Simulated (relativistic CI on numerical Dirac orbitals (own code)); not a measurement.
## Inner-shell lines of Sr IX

Method of calculation: Dirac-Coulomb-Breit CI, separate exchange-only KLI orbitals for each configuration, a model potential for QED, valence Slater integrals scaled by 0.85 (own radial code, finite nucleus).

Configurations in the expansion (outside the closed core 1s2 2p6 3s2 3p6 3d10): 2s²4s², 2s4s²4p, 2s4s²5p, 2s4s4p5p, 2s²4s4p, 2s4s4p². Levels of other configurations are missing.

The table holds the strongest lines. The upper levels have an inner-shell vacancy. Auger decay, open to those above the ionisation limit, is not computed, and radiative decays to configurations outside the model are missing too. Absolute energies can be off by a few tenths of a per cent, so close lines can change order. LS names give the leading component, which can be well under half, for lower levels too. Brackets number the levels in order of energy.

```tsv
λ (Å)	Upper	Lower	A (s⁻¹)	gA (s⁻¹)
5.57643	2s4s4p² ¹D2 [19]	2s²4s4p ¹P°1 [5]	1.74e+12	8.72e+12
5.57555	2s4s4p² ³P1 [14]	2s²4s4p ³P°2 [4]	2.22e+12	6.67e+12
5.57473	2s4s²4p ³P°1 [7]	2s²4s² ¹S0 [1]	1.35e+12	4.06e+12
5.57414	2s4s4p² ³P0 [12]	2s²4s4p ³P°1 [3]	5.76e+12	5.76e+12
5.57312	2s4s4p² ³P2 [15]	2s²4s4p ³P°2 [4]	3.88e+12	1.94e+13
5.5724	2s4s4p² ³P1 [14]	2s²4s4p ³P°1 [3]	1.36e+12	4.09e+12
5.57113	2s4s4p² ³P1 [14]	2s²4s4p ³P°0 [2]	2.13e+12	6.39e+12
5.56997	2s4s4p² ³P2 [15]	2s²4s4p ³P°1 [3]	1.81e+12	9.03e+12
5.56954	2s4s²4p ¹P°1 [9]	2s²4s² ¹S0 [1]	3.67e+12	1.10e+13
5.56604	2s4s4p² ³P1 [22]	2s²4s4p ¹P°1 [5]	1.90e+12	5.71e+12
5.56366	2s4s4p² ¹P1 [24]	2s²4s4p ¹P°1 [5]	5.15e+12	1.54e+13
5.56235	2s4s4p² ³D2 [17]	2s²4s4p ³P°2 [4]	7.60e+11	3.80e+12
5.56198	2s4s4p² ³D3 [18]	2s²4s4p ³P°2 [4]	2.42e+12	1.70e+13
5.55946	2s4s4p² ³D1 [16]	2s²4s4p ³P°1 [3]	1.06e+12	3.18e+12
5.55921	2s4s4p² ³D2 [17]	2s²4s4p ³P°1 [3]	1.51e+12	7.56e+12
5.5582	2s4s4p² ³D1 [16]	2s²4s4p ³P°0 [2]	1.18e+12	3.53e+12
5.55506	2s4s4p² ³S1 [20]	2s²4s4p ³P°2 [4]	9.32e+11	2.79e+12
5.55193	2s4s4p² ³S1 [20]	2s²4s4p ³P°1 [3]	8.65e+11	2.60e+12
5.54846	2s4s4p² ³P1 [22]	2s²4s4p ³P°2 [4]	8.23e+11	2.47e+12
5.54607	2s4s4p² ³P2 [25]	2s²4s4p ³P°2 [4]	6.66e+11	3.33e+12
5.40551	2s4s4p5p ³D2 [40]	2s²4s4p ³P°2 [4]	3.23e+11	1.61e+12
5.40417	2s4s²5p ¹P°1 [29]	2s²4s² ¹S0 [1]	1.16e+12	3.47e+12
5.40408	2s4s4p5p ³D1 [38]	2s²4s4p ³P°1 [3]	9.87e+11	2.96e+12
5.4039	2s4s4p5p ³D1 [36]	2s²4s4p ³P°0 [2]	1.15e+12	3.45e+12
5.40365	2s4s4p5p ³D2 [39]	2s²4s4p ³P°1 [3]	8.12e+11	4.06e+12
5.40351	2s4s4p5p ³D2 [59]	2s²4s4p ¹P°1 [5]	3.09e+11	1.55e+12
5.40304	2s4s4p5p ³D3 [47]	2s²4s4p ³P°2 [4]	1.48e+12	1.03e+13
5.40288	2s4s4p5p ³D2 [48]	2s²4s4p ³P°2 [4]	4.60e+11	2.30e+12
5.40255	2s4s4p5p ³D2 [40]	2s²4s4p ³P°1 [3]	3.53e+11	1.76e+12
5.40238	2s4s4p5p ³P2 [60]	2s²4s4p ¹P°1 [5]	3.11e+11	1.55e+12
5.40226	2s4s4p5p ³P2 [50]	2s²4s4p ³P°2 [4]	5.08e+11	2.54e+12
5.40222	2s4s4p5p ¹P1 [62]	2s²4s4p ¹P°1 [5]	1.05e+12	3.15e+12
5.40189	2s4s4p5p ¹D2 [63]	2s²4s4p ¹P°1 [5]	8.79e+11	4.39e+12
5.40145	2s4s4p5p ³S1 [51]	2s²4s4p ³P°2 [4]	9.43e+11	2.83e+12
5.39922	2s4s4p5p ¹S0 [65]	2s²4s4p ¹P°1 [5]	1.46e+12	1.46e+12
```

Run time: the run behind this took 0.3 s on one thread (processor not recorded).
